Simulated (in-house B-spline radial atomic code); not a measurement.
Radial electron density of Cf⁸⁺, [Rn] 5f4. Computed with an all-electron radial atomic-structure program (B-spline basis): scalar-relativistic (X2C) PBE0, spin-polarised, spherical fractional occupations, Fermi nucleus of rms radius 5.84348 fm.

Caution: exact exchange at fractional occupations of open shells leaves self-interaction of up to several eV.

One-electron X2C: radii and densities carry no picture-change correction, so inner-shell <1/r> comes out high (for 1s by about 2 % at Z = 33, 5 % at 54, 10 % at 75, 30 % at 118) and <r> low.

Columns: r (bohr), 4πr²n(r) (electrons per bohr), bar.

```
0.000204    9.486 ##
0.000253    12.28 ###
0.000313     15.7 ####
0.000389    20.04 #####
0.000482     25.3 ######
0.000597    31.74 #######
 0.00074    39.56 #########
0.000917    48.93 ###########
 0.00114    60.15 ##############
 0.00141    72.81 ################
 0.00175    87.26 ####################
 0.00216    102.5 #######################
 0.00268    118.5 ###########################
 0.00332    133.7 ##############################
 0.00412    146.7 #################################
  0.0051    155.2 ###################################
 0.00633    157.8 ###################################
 0.00784    153.6 ###################################
 0.00972    143.6 ################################
   0.012    132.2 ##############################
  0.0149    125.5 ############################
  0.0185    130.7 #############################
  0.0229    150.2 ##################################
  0.0284    177.2 ########################################
  0.0352    195.6 ############################################
  0.0437    191.1 ###########################################
  0.0541    168.5 ######################################
  0.0671    153.8 ###################################
  0.0831    167.8 ######################################
   0.103      190 ###########################################
   0.128    177.4 ########################################
   0.158    136.7 ###############################
   0.196    120.6 ###########################
   0.243    138.4 ###############################
   0.301    132.2 ##############################
   0.373    88.15 ####################
   0.463    55.03 ############
   0.574     48.2 ###########
   0.711    40.73 #########
   0.881     27.3 ######
    1.09     18.1 ####
    1.35       12 ###
    1.68    5.809 #
    2.08    1.717 
    2.58   0.2668 
    3.19  0.01989 
    3.96 0.0005412 
    4.91 4.85e-06
```

On this grid the curve has 4 maxima, near 0.00633, 0.0352, 0.103, 0.243 bohr.

The 6p down radial function P(r) = rR(r), positive near the nucleus:

| r (bohr) | P |
| --- | --- |
| 0.000313 | 0.001194 |
| 0.000482 | 0.002078 |
| 0.00074 | 0.003627 |
| 0.00114 | 0.006445 |
| 0.00175 | 0.01154 |
| 0.00268 | 0.02073 |
| 0.00412 | 0.03728 |
| 0.00633 | 0.06565 |
| 0.00972 | 0.1102 |
| 0.0149 | 0.1683 |
| 0.0229 | 0.2157 |
| 0.0352 | 0.1858 |
| 0.0541 | 0.002027 |
| 0.0831 | -0.2517 |
| 0.128 | -0.1901 |
| 0.196 | 0.2849 |
| 0.301 | 0.2541 |
| 0.463 | -0.4939 |
| 0.711 | -0.2093 |
| 1.09 | 0.8806 |
| 1.68 | 0.8361 |
| 2.58 | 0.201 |
| 3.96 | 0.009547 |

Time and hardware: the calculation behind this took 0.99 s of wall time on one thread (processor not recorded).
